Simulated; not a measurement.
`[BH2][AlH][O][SiH3]` + HBr → `[SiH3][O][AlH][Br]` + BH₃ at 600 K and 1 bar (cleavage of the Al–B bond).

Calculated with an electronic-structure code (gas phase, PBE0-D4/def2-TZVP geometries, no zero-point term in ΔE). CCSD(T)/CBS is the MP2 limit (def2-TZVPP, def2-QZVPP) plus CCSD(T) − MP2 in def2-TZVPP, frozen cores. This one scheme is used for every species. For Br outer-core shells are correlated without core-valence functions, which leaves a few kJ/mol of doubt a bond. Scalar relativity is left out up to krypton. One conformer a species, not always the lowest.

```csv
species,CCSD(T)/CBS energy (Eh),H − E (kJ/mol),S (J/(mol·K))
`[BH2][AlH][O][SiH3]`,-634.71196,212.2,482.6
HBr,-2573.91920,33.5,219.1
`[SiH3][O][AlH][Br]`,-3182.15432,156.4,462.3
BH₃,-26.55200,91.4,217.3
```

H − E and S are ideal-gas, rigid-rotor, harmonic terms from PBE0-D4/def2-TZVP, for one conformer and one mirror image of each species. 1 Eh = 2625.50 kJ/mol, R = 8.31446 J/(mol·K).

Question: By hand: ΔE, ΔH, ΔS and ΔG.

Answer: ΔE = (-3182.15432) + (-26.55200) − (-634.71196) − (-2573.91920) = -0.07516 Eh = -197.3 kJ/mol. Δ(H − E) = 156.4 + 91.4 − 212.2 − 33.5 = 2.1, so ΔH = -195.2 kJ/mol. ΔS = 462.3 + 217.3 − 482.6 − 219.1 = -22.1 J/(mol·K). ΔG = -195.2 − 600 × (-22.1)/1000 = -181.9 kJ/mol.

Question: By hand: the equilibrium constant, and the temperature at which ΔG would vanish if ΔH and ΔS stayed fixed.

Answer: log₁₀ K = −ΔG/(RT ln 10) = 15.8. ΔG = 0 at ΔH/ΔS = 8833 K, far beyond where these terms or the molecules hold.

ΔH outweighs TΔS. A doubt of 5 kJ/mol in ΔE shifts log₁₀ K by 0.4 here. Other conformers and mirror images would add mixing entropy, several J/(mol·K) or more a flexible species. Modes under 60 cm⁻¹, often nearly free rotors, make the harmonic entropy too high. These are equilibria of isolated gas molecules and say nothing of rates. Largest T1 diagnostic: 0.012 (customary marks: 0.02 for closed shells, 0.045 for open ones).

Wall times of runs on species here (2 to 10 atoms): PBE0-D4/def2-TZVPP single point (4 runs), 0.45 to 3.2 s each; PBE0-D4/def2-TZVP relaxation (4 runs), 2 to 23 s each; MP2/def2-QZVPP single point (2 runs), 17 to 21 s each; PBE0-D4/def2-TZVP vibrational analysis (4 runs), 3.5 s to 2.2 min each. They ran on 2 to 4 threads of AMD EPYC 7R13 or Arm Neoverse V2 (where recorded). Some hosts were shared, so the times are rough. The program was a development build.
